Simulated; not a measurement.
Total energies of Ni(bpy)I2 (C₁₀H₈I₂N₂Ni) from the program at PBE-D4/def2-TZVP, gas phase (1 Eh = 27.2114 eV = 2625.5 kJ/mol). The reference geometry is relaxed at PBE-D4/def2-SVP.

```xyz
23

Ni   -0.5831   -2.0148   -0.7295
N    -0.2246   -0.2818   -1.4604
C    -0.3748    0.1012   -2.7507
C    -0.2153    1.4245   -3.1670
C     0.1177    2.4090   -2.2231
C     0.2641    2.0245   -0.8874
C     0.0779    0.6787   -0.5296
C     0.1653    0.1599    0.8332
C     0.5849    0.9049    1.9480
C     0.6631    0.2876    3.1995
C     0.3167   -1.0695    3.2956
C    -0.1048   -1.7524    2.1529
N    -0.1932   -1.1595    0.9386
H    -0.6042   -0.7124   -3.4572
H    -0.3494    1.6701   -4.2301
H     0.2543    3.4587   -2.5212
H     0.5106    2.7658   -0.1153
H     0.8601    1.9613    1.8268
H     0.9945    0.8533    4.0824
H     0.3650   -1.6082    4.2527
H    -0.4176   -2.8084    2.1825
I    -1.7659   -4.0075    0.2443
I    -0.3414   -3.2850   -2.8851
```

```csv
state,geometry,energy (Eh)
charge 0 singlet,reference,-2598.64712
charge 1 doublet,reference,-2598.39307
charge -1 doublet,reference,-2598.71244
charge 0 triplet,relaxed at PBE-D4/def2-SVP,-2598.64178
```

In the def2 sets I takes a core potential; there is no spin–orbit coupling. Single mean-field runs in def2-TZVP are fitted with def2-universal-jkfit.

(1) Work out the vertical ionisation energy to the doublet.

(2) Work out the vertical electron affinity, to the doublet.

(3) Give the fundamental gap IE − EA, the Mulliken electronegativity (IE + EA)/2 and the hardness (IE − EA)/2.

(4) Which of the charge 0 states is lowest, and how far above it are the others?

(1) E(charge 1 doublet) − E(charge 0 singlet) = -2598.39307 − (-2598.64712) = 0.25405 Eh = 6.91 eV. For comparison, −ε of the highest occupied level is 4.70 eV at this level, 2.21 eV less.

(2) E(charge 0 singlet) − E(charge -1 doublet) = -2598.64712 − (-2598.71244) = 0.06532 Eh = 1.78 eV. The basis lacks diffuse functions, which makes affinities too small.

(3) From the values in Eh: IE − EA = 0.25405 − 0.06532 = 0.18873 Eh = 5.14 eV; (IE + EA)/2 = 4.35 eV; (IE − EA)/2 = 2.57 eV. The HOMO–LUMO gap of the same run is 1.08 eV, 4.06 eV smaller than the fundamental gap.

(4) The singlet. triplet: -2598.64178 − (-2598.64712) = 0.00534 Eh = 14.0 kJ/mol.

The restricted singlet is unstable towards broken spin symmetry in Hartree–Fock (as tested in another run); at PBE-D4/def2-TZVP this wasn't settled. At PBE-D4/def2-TZVP the gap within one spin of the charge 1 doublet nearly closes, so an electron or hole may be smeared out by delocalisation error. At PBE-D4/def2-TZVP the highest occupied level of the charge -1 doublet lies above zero (up to 0.13 eV). By energy differences its removal costs 1.78 eV (vertical, to the charge 0 singlet, at PBE-D4/def2-TZVP); self-interaction error and the lack of diffuse functions both raise the level.

Time and hardware: 4 timed runs behind this (PBE-D4/def2-TZVP single point; inputs of 23 atoms) needed 4.4 to 26 s of wall time each, on one NVIDIA H100 GPU, with 2 threads of AMD EPYC 7R13. Launch command: `dft run in.yaml --threads 2 --pin off --events-out ev --progress --plain --max-ram 22528MiB --backend cuda --devices 0, --max-vram 18GiB`. The hosts and some GPUs were shared, and the program was a development build.
